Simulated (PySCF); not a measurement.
## Stationary points of [LrO2]-

Level of theory: PySCF, BP86, basis Lr Stuttgart RSC 1997 with ECP60, O def2-TZVP (scalar-relativistic core potentials, no spin–orbit coupling, density fitting).

Relaxations began from a few typed shapes. The search is not exhaustive: other isomers or separated fragments can lie lower, and high-lying points may rest on an excited occupation.

| spin | group | bonds | angles | imaginary modes (cm⁻¹) | ΔE (kJ/mol) | ΔE with ZPE (kJ/mol) |
| --- | --- | --- | --- | --- | --- | --- |
| singlet | C2v | Lr–O 1.939 Å (×2) | O–Lr–O 107.0° | none | 0.0 | 0.0 |
| singlet | C2v | Lr–O 2.079 Å (×2), O–O 1.528 Å | Lr–O–O 68.4° (×2), O–Lr–O 43.1° | none | 123.4 | 124.5 |

The lowest minimum found is the singlet C2v: Lr–O 1.939 Å (×2); O–Lr–O 107.0°.

For the lowest minimum: the highest occupied level lies above zero, a sign of self-interaction error or too small a basis; response properties are unreliable. The lowest empty level of this anion is unbound, so it and the gap depend on the basis. The basis has no diffuse functions, which an anion would want. With an element this heavy the missing spin–orbit coupling can shift these numbers.

Of two timed runs behind this (inputs of 3 atoms), the shorter took 33 s of wall time and the longer 50 s, on 4 threads (processor not recorded).
